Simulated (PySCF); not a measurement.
Molecule: 3-Hydroxypyridine, C5H5NO.

Numbering as in the mapped SMILES `[OH:1][c:2]1[cH:3][cH:4][cH:5][n:6][cH:7]1` (H(Xn): hydrogen on atom n).

Geometry PBE0-D3(BJ)/def2-SVP throughout; GIAO in PySCF, gas phase, one conformer, non-relativistic; equivalent atoms averaged; functional PBE0.

Question: How do the shifts δ (against TMS, NH3 at the same level) depend on the basis set? (a selection of nuclei; ppm; last column core-seconds on shared hosts with different chips, so compare them loosely)

Answer: 
| basis set | functions | C2 | C5 | C7 | C4 | C3 | N6 | H(C5) | H(C4) | H(C3) | core-s |
| --- | --- | --- | --- | --- | --- | --- | --- | --- | --- | --- | --- |
| STO-3G | 40 | 122.2 | 115.2 | 110.9 | 107.4 | 101.5 | 270.7 | 8.21 | 7.04 | 6.84 | 2.7 |
| pcSseg-0 | 73 | 164.3 | 154.4 | 147.2 | 134.5 | 131.5 | 390.3 | 8.74 | 7.31 | 7.23 | 4.4 |
| 6-31G | 73 | 146.2 | 137.1 | 130.5 | 121.2 | 117.9 | 335.0 | 8.58 | 7.36 | 7.22 | 5.4 |
| 6-31G* | 108 | 143.6 | 134.9 | 129.0 | 118.6 | 114.8 | 317.5 | 8.22 | 7.04 | 6.90 | 8.5 |
| cc-pVDZ | 123 | 150.9 | 139.7 | 133.4 | 124.2 | 119.0 | 342.9 | 8.25 | 7.03 | 6.96 | 10 |
| def2-SVP | 123 | 149.4 | 138.6 | 132.2 | 122.3 | 118.3 | 342.8 | 8.01 | 6.99 | 6.98 | 9.6 |
| pcSseg-1 | 144 | 157.4 | 147.0 | 139.7 | 129.3 | 125.5 | 367.0 | 8.33 | 7.16 | 7.24 | 13 |
| aug-cc-pVDZ | 206 | 150.2 | 140.9 | 134.6 | 122.9 | 118.9 | 336.7 | 8.50 | 7.37 | 7.33 | 23 |
| 6-311+G(2d,p) | 219 | 156.2 | 145.2 | 138.8 | 127.1 | 123.8 | 352.5 | 8.40 | 7.28 | 7.28 | 22 |
| def2-TZVP | 247 | 158.3 | 146.4 | 139.8 | 128.8 | 125.0 | 361.5 | 8.41 | 7.29 | 7.24 | 27 |
| cc-pVTZ | 280 | 156.8 | 145.4 | 138.9 | 128.1 | 123.9 | 360.4 | 8.38 | 7.27 | 7.22 | 32 |
| IGLO-III | 295 | 161.6 | 150.0 | 143.5 | 131.9 | 128.1 | 363.8 | 8.42 | 7.27 | 7.28 | 38 |
| pcSseg-2 | 322 | 162.8 | 151.3 | 144.5 | 133.1 | 129.2 | 367.8 | 8.41 | 7.30 | 7.30 | 36 |

Question: Which nucleus among those listed moves most, in ppm?

Answer: N6 (pyridine-type ring nitrogen): from 270.7 ppm with STO-3G to 390.3 ppm with pcSseg-0. The smallest spread is 0.39 ppm, at H(C4). Proton shifts span only some 12 ppm, so a few tenths of a ppm matter as much there as several ppm in carbon.

Question: Taking the largest basis, pcSseg-2 (322 functions), as the yardstick, rank the others by their worst heavy-atom deviation.

Answer: IGLO-III 4.0 ppm (295 functions), pcSseg-1 5.5 ppm (144 functions), def2-TZVP 6.3 ppm (247 functions), cc-pVTZ 7.4 ppm (280 functions), 6-311+G(2d,p) 15.3 ppm (219 functions), pcSseg-0 22.5 ppm (73 functions), cc-pVDZ 24.9 ppm (123 functions), def2-SVP 25.0 ppm (123 functions), aug-cc-pVDZ 31.1 ppm (206 functions), 6-31G 32.8 ppm (73 functions), 6-31G* 50.4 ppm (108 functions), STO-3G 97.1 ppm (40 functions).

A small basis that lands close on one nucleus may do so by chance; judge by the trend and by all nuclei.
